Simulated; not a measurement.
Born–Oppenheimer molecular dynamics of ClH3MgO3 (8 atoms, charge 0, multiplicity 1). It starts at the highest image of a converged band, a first-order saddle point between two minima.

These are results of UKS PBE0-D4/6-31G, not measurements.

* ensemble: NVE (velocity Verlet)
* time step: 0.5 fs
* steps asked: 200
* starting velocities drawn for: 100 K
* seed: 4386

First frame:

```xyz
8
Properties=species:S:1:pos:R:3
Mg -0.739 -0.024 -0.705
O 1.089 -0.415 -0.858
Cl -2.668 0.297 -1.844
H 1.223 0.167 0.248
O 0.689 0.820 1.095
O -0.515 -0.119 1.275
H 1.783 -0.845 -1.360
H -0.862 0.118 2.149
```

Q: What does the run give?

A: The run went to its last step.

```yaml
steps_done: 200
time_covered: 100 fs
mean_temperature_over_the_second_half: 40 K
spread_of_the_potential_energy_over_the_second_half: 1.0 meV per atom
mean_potential_energy_of_the_second_half_above_the_start: 5.9 meV per atom
```

The conserved energy stayed within 0.077 meV per atom of its start (net change 0.013 meV per atom), so the integration is sound. A run of 0.1 ps of so small a system gives no equilibrium averages. The orbitals stay closed-shell, which can raise the energy where a bond breaks towards radicals; this wasn't checked here. Limits of this set-up: no polarisation functions.

Q: What happens to the structure?

A: Between its relaxed ends the band would form Mg1–O5, O2–H4 and break H4–O5. These pairs go: Mg1–O5 2.45 → 2.43 Å, O2–H4 1.26 → 1.16 Å, H4–O5 1.20 → 1.34 Å. In the last frame they stand as after the step (other bonds may differ from the relaxed reactants and products). It ends as one piece, ClH3MgO3. Pairs count as bonded within 1.25 times the sum of covalent radii (0.12 Å more for H–H). This is one draw of velocities; another would differ in detail.

Q: How do temperature and energy run in time?

A: 
```json
{"time (fs)": "0.0", "T (K)": "100", "potential energy less start (eV)": "0.000", "conserved less start (meV/atom)": "0.00"}
{"time (fs)": "8.0", "T (K)": "66", "potential energy less start (eV)": "0.027", "conserved less start (meV/atom)": "0.02"}
{"time (fs)": "16.0", "T (K)": "49", "potential energy less start (eV)": "0.040", "conserved less start (meV/atom)": "0.06"}
{"time (fs)": "24.0", "T (K)": "53", "potential energy less start (eV)": "0.037", "conserved less start (meV/atom)": "0.07"}
{"time (fs)": "32.0", "T (K)": "37", "potential energy less start (eV)": "0.049", "conserved less start (meV/atom)": "0.06"}
{"time (fs)": "40.0", "T (K)": "56", "potential energy less start (eV)": "0.034", "conserved less start (meV/atom)": "0.03"}
{"time (fs)": "48.0", "T (K)": "68", "potential energy less start (eV)": "0.025", "conserved less start (meV/atom)": "0.01"}
{"time (fs)": "56.0", "T (K)": "42", "potential energy less start (eV)": "0.045", "conserved less start (meV/atom)": "0.04"}
{"time (fs)": "64.0", "T (K)": "28", "potential energy less start (eV)": "0.057", "conserved less start (meV/atom)": "0.07"}
{"time (fs)": "72.0", "T (K)": "43", "potential energy less start (eV)": "0.045", "conserved less start (meV/atom)": "0.06"}
{"time (fs)": "80.0", "T (K)": "32", "potential energy less start (eV)": "0.053", "conserved less start (meV/atom)": "0.04"}
{"time (fs)": "88.0", "T (K)": "45", "potential energy less start (eV)": "0.043", "conserved less start (meV/atom)": "0.01"}
{"time (fs)": "96.0", "T (K)": "58", "potential energy less start (eV)": "0.032", "conserved less start (meV/atom)": "0.01"}
```

Time of the run: 13 min on 2 threads of Intel(R) Xeon(R) Platinum 8259CL CPU @ 2.50GHz (Skylake/Cascade Lake), on a shared host, peak memory 0.21 GiB.
